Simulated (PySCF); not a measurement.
# Computed structure and properties of [Eu(Cp)2]+

System: [Eu(Cp)2]+ (singlet in the valence; each metal's 4f electrons, 6 of them, lie in its core potential, out of spins and levels; a saddle point, relaxed within its symmetry); start: template (D5d). Method: PySCF 2.14.0, RKS PBE0, Eu lcecp-1-SVP with ECP52, C def2-SVP, H def2-SVP; non-relativistic Hamiltonian with scalar-relativistic core potentials where named; density fitting; no spin-orbit coupling.

Input of the relaxation:

```python
mol = gto.M(atom='''
Eu    -0.00000    -0.00000     0.00000
C      0.00000     1.21000     2.30690
C     -1.15078     0.37391     2.30690
C     -0.71122    -0.97891     2.30690
C      0.71122    -0.97891     2.30690
C      1.15078     0.37391     2.30690
H      0.00000     2.29997     2.35690
H     -2.18740     0.71073     2.35690
H     -1.35189    -1.86071     2.35690
H      1.35189    -1.86072     2.35690
H      2.18740     0.71073     2.35690
C     -0.00000    -1.21000    -2.30690
C     -1.15078    -0.37391    -2.30690
C     -0.71122     0.97891    -2.30690
C      0.71122     0.97891    -2.30690
C      1.15078    -0.37391    -2.30690
H     -0.00000    -2.29997    -2.35690
H     -2.18740    -0.71073    -2.35690
H     -1.35189     1.86072    -2.35690
H      1.35189     1.86071    -2.35690
H      2.18740    -0.71073    -2.35690''',
    basis={'Eu': 'lcecp-1-SVP', 'C': 'def2-SVP', 'H': 'def2-SVP'},
    ecp={'Eu': 'lcecp-1-SVP'},
    charge=1, spin=0)
mf = dft.RKS(mol, xc='PBE0')
mf.grids.atom_grid = (50, 194)  # f atoms: unpruned, at least (60, 302)
mf = mf.density_fit()  # fitting sets: Eu AutoAux, C def2-universal-JKFIT, H def2-universal-JKFIT
mf.conv_tol = 1e-08; mf.max_cycle = 55
mf.kernel(dm0)  # dm0: converged density of the start geometry
# quasi-Newton relaxation in Cartesian coordinates to a largest gradient under 0.00045 Eh/bohr, steps kept in the point group
```

Run from Python with OMP_NUM_THREADS=4; the lines above give its settings. Where DIIS fails, smearing, a level shift and second-order steps follow.
It took 110 s on 4 threads of Arm Neoverse V1 (shared host), from the converged density of the start.

Course of the relaxation:

```tsv
step	energy above end (eV)	largest force component within the symmetry (eV/Å)
0	0.0861	0.244
1	0.0497	0.167
2	0.0113	0.130
3	0.0035	0.055
4	0.0006	0.021
5	0.0001	0.008
6	0.0000	0.002
```

Relaxed geometry (D5d):

```xyz
21

Eu    0.0000    0.0000    0.0000
C     0.0000    1.2073    2.3779
C    -1.1482    0.3731    2.3779
C    -0.7096   -0.9767    2.3779
C     0.7096   -0.9767    2.3779
C     1.1482    0.3731    2.3779
H     0.0000    2.2980    2.4354
H    -2.1855    0.7101    2.4354
H    -1.3507   -1.8591    2.4354
H     1.3507   -1.8591    2.4354
H     2.1855    0.7101    2.4354
C     0.0000   -1.2073   -2.3779
C    -1.1482   -0.3731   -2.3779
C    -0.7096    0.9767   -2.3779
C     0.7096    0.9767   -2.3779
C     1.1482   -0.3731   -2.3779
H     0.0000   -2.2980   -2.4354
H    -2.1855   -0.7101   -2.4354
H    -1.3507    1.8591   -2.4354
H     1.3507    1.8591   -2.4354
H     2.1855   -0.7101   -2.4354
```

```tsv
contact	Å
Eu1–C4 (Cp)	2.667
Eu1–C14 (Cp)	2.667
```

On the finer grid (75, 302):

```yaml
HOMO: -10.82 eV
LUMO: -6.34 eV
Dipole_about_the_centre_of_mass: 0.00 D
Set_of_Mulliken_populations_of_Eu1_outside_the_core_potential: s 2.29, p 6.36, d 1.14, f 0.05
D3_BJ_dispersion_energy_not_in_the_energies: -0.543 eV
```

```csv
atom,Mulliken (e),Löwdin (e),spin (e)
Eu1,1.16,0.81,0.00
C2,-0.12,-0.05,0.00
C3,-0.12,-0.05,0.00
C4,-0.12,-0.05,0.00
C5,-0.12,-0.05,0.00
C6,-0.12,-0.05,0.00
H7,0.10,0.07,0.00
H8,0.10,0.07,0.00
H9,0.10,0.07,0.00
H10,0.10,0.07,0.00
H11,0.10,0.07,0.00
C12,-0.12,-0.05,0.00
C13,-0.12,-0.05,0.00
C14,-0.12,-0.05,0.00
C15,-0.12,-0.05,0.00
C16,-0.12,-0.05,0.00
H17,0.10,0.07,0.00
H18,0.10,0.07,0.00
H19,0.10,0.07,0.00
H20,0.10,0.07,0.00
H21,0.10,0.07,0.00
```

The 4f levels lie in the core potential and are missing. Their spin isn't counted.

On the grid (50, 194), as all that follows. Harmonic modes: 2 unstable, so a saddle point once the symmetry is let go (counted below −25 cm⁻¹); lowest -67 cm⁻¹ (negative: unstable), highest 3256 cm⁻¹, zero-point energy 4.555 eV.

Taking off one Cp (charge -1, singlet; the rest: singlet) in vacuum, both parts rigid, costs 13.60 eV; the small basis without counterpoise inflates it. Most of it is the attraction of opposite charges; other ways to part are cheaper, and one spin state was tried for the rest.

One start shape was tried, so this needn't be the lowest isomer.

An lcecp potential fixes the number of 4f electrons, so in runs with it no electron can move into or out of that shell.
